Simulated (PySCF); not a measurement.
Mean harmonic wavenumber (cm⁻¹) of eight molecules of H, C, N, O, S and their like: PBE-D3(BJ) beside PBE0-D3(BJ), computed with PySCF for isolated molecules in the bases named; differences from unrounded values. The eight are the first of their class met in an unordered collection, after screening for sound electronic states; none was chosen by its value. Each level has its own optimised geometry.

```tsv
molecule	basis	PBE0-D3(BJ)	PBE-D3(BJ)	difference
H₂S₂, SMILES SS	def2-TZVP	1357	1299	-58
ethylene glycol (C2H6O2), SMILES OCCO	def2-SVP	1582	1521	-61
C₅H₆O₂, SMILES C#C[C@@H]1[C@H](O)[C@@H]1O	def2-SVP	1343	1287	-56
C6H6O, SMILES C1=C[C@H]2C=C[C@@H]1O2	def2-SVP	1396	1342	-54
4H-1,3,5-oxadiazine (C₃H₄N₂O), SMILES C1=NCN=CO1	def2-SVP	1398	1338	-61
C5H6O2, SMILES C#CCC1OCO1	def2-SVP	1352	1295	-57
C4H2N2, SMILES N#C/N=C/C#C	def2-SVP	1194	1143	-51
5-ethenylidene-2H-furan (C6H6O), SMILES C1(=C=C)C=CCO1	def2-SVP	1360	1307	-53
```

PBE-D3(BJ) lies below PBE0-D3(BJ) in 8 and above it in 0 of the eight; the mean signed difference is -56 and the largest -61 cm⁻¹.
